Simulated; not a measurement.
```yaml
crystal:
  periodic: [false, false, false]
  atoms:
    - {symbol: O, position_ang: [-4.763468, 1.507810, 1.133166]}
    - {symbol: C, position_ang: [-1.838571, 1.654433, 0.075245]}
    - {symbol: C, position_ang: [-0.393342, -1.295326, 0.576752]}
    - {symbol: Si, position_ang: [3.529833, -1.486821, -0.695194]}
    - {symbol: H, position_ang: [-5.688953, 3.380101, 0.815554]}
    - {symbol: H, position_ang: [-0.602892, 3.385332, 1.227589]}
    - {symbol: H, position_ang: [-1.812362, 2.195311, -2.282125]}
    - {symbol: H, position_ang: [-1.654116, -3.005976, -0.558625]}
    - {symbol: H, position_ang: [-0.465220, -1.830163, 2.924983]}
    - {symbol: H, position_ang: [5.371023, 0.713942, 0.884428]}
    - {symbol: H, position_ang: [4.745386, -4.468379, -0.121575]}
    - {symbol: H, position_ang: [3.742304, -0.871702, -3.905398]}
basis:
  gaussian: {orbitals: def2-SVPD, fitting: {mean_field: cc-pVTZ-jkfit}}
magnetization: {spin_polarized: true, initial_magnetization: 2}
hamiltonian: {xc: {name: CAM-B3LYP}, pseudopotentials: {relativity: scalar}}
output: {forces: true}
```

```sh
$ dft run in.yaml --threads 4 --pin off --events-out ev --progress --plain --max-ram 10444MiB
```

Output, abridged:

```
Functional definition: CAM-B3LYP
598 factors; integrals over basis functions are off by at most 4.4e-1 eV
598 factors; integrals over basis functions are off by at most 9.1e-4 eV
mean field evaluation 1: about -12057.7536 eV, gradient 6.3e1 eV
mean field evaluation 2: about -11485.9626 eV, gradient 1.4e2 eV
mean field evaluation 4: about -12057.4030 eV, gradient 4.9e1 eV
mean field evaluation 8: about -12090.7528 eV, gradient 7.8e0 eV
mean field evaluation 16: about -12095.7468 eV, gradient 2.8e-1 eV
mean field evaluation 32: about -12095.7835 eV, gradient 4.0e0 eV
mean field evaluation 96: about -12096.5204 eV, gradient 1.7e-6 eV
mean field -12096.52036182 eV, -444.5389239809 hartree, gradient 2.7e-7 eV, S^2 7.688138; 8 other end points of the search recorded, 0 dependent functions left out
reference -12096.52067645 eV, -444.5389355434 hartree; 22, 20 occupied and 129, 131 virtual orbitals, 598 factors
Total energy: -12096.52067645 eV, -444.5389355434 hartree
Relativity: scalar
Atom 0 at    -4.763468     1.507810     1.133166 Å, force    -0.343989     1.006448    -0.223635 eV/Å
Atom 1 at    -1.838571     1.654433     0.075245 Å, force     0.313227     0.462756    -0.265021 eV/Å
Atom 2 at    -0.393342    -1.295326     0.576752 Å, force    -0.385630    -0.565886     0.322637 eV/Å
Atom 3 at     3.529833    -1.486821    -0.695194 Å, force     0.373182     0.033297    -0.138098 eV/Å
Atom 4 at    -5.688953     3.380101     0.815554 Å, force     0.501094    -0.996886     0.166241 eV/Å
Atom 5 at    -0.602892     3.385332     1.227589 Å, force    -0.361504    -0.457670    -0.310407 eV/Å
Atom 6 at    -1.812362     2.195311    -2.282125 Å, force    -0.031820    -0.133325     0.646473 eV/Å
Atom 7 at    -1.654116    -3.005976    -0.558625 Å, force     0.347702     0.501385     0.334561 eV/Å
Atom 8 at    -0.465220    -1.830163     2.924983 Å, force     0.002437     0.159791    -0.677140 eV/Å
Atom 9 at     5.371023     0.713942     0.884428 Å, force    -0.220792    -0.237452    -0.166717 eV/Å
Atom 10 at     4.745386    -4.468379    -0.121575 Å, force    -0.151015     0.291895    -0.045295 eV/Å
Atom 11 at     3.742304    -0.871702    -3.905398 Å, force    -0.042893    -0.064354     0.356402 eV/Å
Dipole moment:    -0.339118     0.233764     0.036831 e Å
```

In this input the geometry is stretched to more than twice its size. Self-consistency was reached. The result belongs to that input, not to the molecule as meant.
